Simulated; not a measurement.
Cm I, configuration [Rn] 5f7 7s2 7f1 (not the ground configuration).

Calculated with a radial shooting solver on a logarithmic mesh with Libxc functionals: scalar-relativistic Kohn-Sham, LDA (Slater exchange, Perdew-Wang correlation), spin-polarised, spherical densities, finite nucleus; open shells are filled with parallel spins first (spin-orbit coupling, left out, can overturn this in heavy ions); Fermi nuclear charge, rms radius 5.8153 fm.

Energy parts (hartree):
part                       energy
total                 -31184.1361
kinetic                37302.0021
electron-nucleus      -79500.1747
Hartree                11508.7355
exchange-correlation    -494.6990

Orbitals (lengths in bohr, moments of r in powers of bohr; r(max) is where P^2 peaks; r(90%) holds 90 % of the orbital's charge):
| orbital | occ. | eigenvalue (hartree) | <1/r> | r(90%) | r(max) | <r^2> |
|---|---|---|---|---|---|---|
| 1s up | 1 | -4726.512 | 132.5 | 0.0238 | 0.007518 | 0.0002320 |
| 1s down | 1 | -4726.512 | 132.5 | 0.0238 | 0.007518 | 0.0002320 |
| 2s up | 1 | -898.8651 | 31.27 | 0.0841 | 0.04522 | 0.003445 |
| 2s down | 1 | -898.8634 | 31.27 | 0.0841 | 0.04522 | 0.003445 |
| 2p up | 3 | -736.0034 | 25.51 | 0.0830 | 0.03910 | 0.003150 |
| 2p down | 3 | -736.0018 | 25.51 | 0.0830 | 0.03910 | 0.003150 |
| 3s up | 1 | -230.3436 | 11.48 | 0.204 | 0.1283 | 0.02208 |
| 3s down | 1 | -230.3139 | 11.48 | 0.204 | 0.1283 | 0.02207 |
| 3p up | 3 | -185.5777 | 9.875 | 0.215 | 0.1321 | 0.02406 |
| 3p down | 3 | -185.5468 | 9.876 | 0.215 | 0.1321 | 0.02406 |
| 3d up | 5 | -149.0822 | 9.117 | 0.203 | 0.1082 | 0.02010 |
| 3d down | 5 | -149.0571 | 9.117 | 0.203 | 0.1082 | 0.02010 |
| 4s up | 1 | -60.38445 | 5.028 | 0.428 | 0.2850 | 0.1009 |
| 4s down | 1 | -60.36239 | 5.028 | 0.428 | 0.2851 | 0.1009 |
| 4p up | 3 | -45.77654 | 4.374 | 0.467 | 0.3067 | 0.1191 |
| 4p down | 3 | -45.75606 | 4.374 | 0.467 | 0.3067 | 0.1191 |
| 4d up | 5 | -31.91191 | 3.950 | 0.495 | 0.3093 | 0.1293 |
| 4d down | 5 | -31.88938 | 3.951 | 0.495 | 0.3093 | 0.1292 |
| 4f up | 7 | -17.53282 | 3.613 | 0.505 | 0.2660 | 0.1251 |
| 4f down | 7 | -17.50137 | 3.613 | 0.505 | 0.2661 | 0.1249 |
| 5s up | 1 | -13.99603 | 2.303 | 0.865 | 0.5853 | 0.4209 |
| 5s down | 1 | -13.89824 | 2.311 | 0.863 | 0.5845 | 0.4190 |
| 5p up | 3 | -9.37321 | 1.974 | 0.985 | 0.6527 | 0.5390 |
| 5p down | 3 | -9.25118 | 1.981 | 0.982 | 0.6513 | 0.5362 |
| 5d up | 5 | -4.73899 | 1.649 | 1.17 | 0.7324 | 0.7368 |
| 5d down | 5 | -4.59643 | 1.656 | 1.17 | 0.7301 | 0.7335 |
| 5f up | 7 | -0.54710 | 1.103 | 1.92 | 0.9195 | 1.769 |
| 5f down | 0 | -0.40909 | 1.078 | 2.03 | 0.9189 | 1.950 |
| 6s up | 1 | -2.35544 | 0.9904 | 1.90 | 1.229 | 1.999 |
| 6s down | 1 | -2.22319 | 0.9789 | 1.92 | 1.234 | 2.041 |
| 6p up | 3 | -1.23641 | 0.7808 | 2.39 | 1.474 | 3.095 |
| 6p down | 3 | -1.13893 | 0.7622 | 2.45 | 1.491 | 3.235 |
| 7s up | 1 | -0.35532 | 0.3661 | 4.93 | 3.024 | 13.14 |
| 7s down | 1 | -0.33744 | 0.3554 | 5.06 | 3.108 | 13.85 |
| 7f up | 1 | -0.01414 | 0.04939 | 38.6 | 30.50 | 859.4 |
| 7f down | 0 | -0.01209 | 0.05319 | 39.3 | 31.18 | 843.6 |

The highest occupied level is 7f up at -0.385 eV. The configuration is held as typed, so some empty levels lie below it. Spin moment in Bohr magnetons: 8. The density falls to 0.001 e/bohr^3 at r = 4.82 bohr. Summed over all electrons, <r^2> = 937.6 bohr^2, which gives a Langevin (diamagnetic) susceptibility term of -743 x 10^-6 cm^3/mol.

Run time: the calculation behind this took 0.4 s of wall time on one thread (processor not recorded).
